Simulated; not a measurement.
Sg+, configuration [Rn] 5f14 6d3 7s2 (the NIST ground configuration). All-electron calculation, scalar-relativistic Kohn-Sham, PBE, spin-unpolarised, spherical densities, finite nucleus; Fermi nuclear charge, rms radius 5.97 fm (estimated from 0.836 A^(1/3) + 0.57 fm); hard spherical wall at 2 bohr. Program: a radial shooting solver on a logarithmic mesh with Libxc functionals.

Unscreened Slater integrals over Kohn-Sham orbitals (cm^-1). Empty in this configuration: 6f.

integral,value
"F0(7s,7s)",156690
"F0(7s,6d)",155920
"G2(7s,6d)",38144
"F0(7s,5f)",181220
"G3(7s,5f)",24274
"F0(7s,6p)",160130
"G1(7s,6p)",25253
"F0(7s,6f)",158740
"G3(7s,6f)",46525
"F0(6d,6d)",157750
"F2(6d,6d)",90613
"F4(6d,6d)",65805
"F0(6d,5f)",178380
"F2(6d,5f)",75657
"F4(6d,5f)",44723
"G1(6d,5f)",33232
"G3(6d,5f)",31597
"G5(6d,5f)",26228
"F0(6d,6p)",161980
"F2(6d,6p)",91936
"G1(6d,6p)",107190
"G3(6d,6p)",72414
"F0(6d,6f)",158700
"F2(6d,6f)",82504
"F4(6d,6f)",57941
"G1(6d,6f)",91620
"G3(6d,6f)",61387
"G5(6d,6f)",47480
"F0(5f,5f)",231310
"F2(5f,5f)",118300
"F4(5f,5f)",78379
"F6(5f,5f)",57957
"F0(5f,6p)",186510
"F2(5f,6p)",85029
"G2(5f,6p)",48229
"G4(5f,6p)",38334
"F0(5f,6f)",185290
"F2(5f,6f)",76647
"F4(5f,6f)",45205
"F6(5f,6f)",31472
"G0(5f,6f)",23596
"G2(5f,6f)",32801
"G4(5f,6f)",28691
"G6(5f,6f)",23946
"F0(6p,6p)",167500
"F2(6p,6p)",97237
"F0(6p,6f)",162600
"F2(6p,6f)",81535
"G2(6p,6f)",54952
"G4(6p,6f)",42050
"F0(6f,6f)",162250
"F2(6f,6f)",80690
"F4(6f,6f)",57067
"F6(6f,6f)",45033

Derived for the open shells (J is the average intra-shell exchange parameter used in DFT+U). 6d: Racah B = F2/49 - 5 F4/441 = 1103 cm^-1, C = 35 F4/441 = 5223 cm^-1, C/B = 4.73, F4/F2 = 0.726, J = (F2 + F4)/14 = 11170 cm^-1.

Time and hardware: the calculation behind this needed 0.23 s on one thread (processor not recorded).
